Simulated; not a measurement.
`C=N[Si](N)(N)F` + NH₃ → `N[Si](N)(N)F` + `C=N`  (ligand exchange at the Si–N bond)

Gas-phase electronic energies from the program, PBE0-D4/def2-TZVP geometries. CCSD(T)/CBS is the MP2 limit (def2-TZVPP, def2-QZVPP) plus CCSD(T) − MP2 in def2-TZVPP, frozen cores. This one scheme is used for every species. Each species was taken in one conformer, which may not be the lowest.

```csv
species,MP2/CBS(def2) energy (Eh)
`C=N[Si](N)(N)F`,-594.71555
NH₃,-56.48866
`N[Si](N)(N)F`,-556.71839
`C=N`,-94.48959
```

Problem. Work out ΔE.

Solution. ΔE = (-556.71839) + (-94.48959) − (-594.71555) − (-56.48866) = -0.00377 Eh = -9.9 kJ/mol. CCSD(T)/CBS gives -11.9 kJ/mol.

Largest T1 diagnostic among the species: 0.012.

Wall-clock times of runs on species here: CCSD(T)/def2-TZVPP single point (4 runs), 1.6 s to 4.5 min each. They ran on 2 to 4 threads of various AMD EPYC, Arm Neoverse and Intel Xeon processors (where recorded). Some shared hosts; development build.
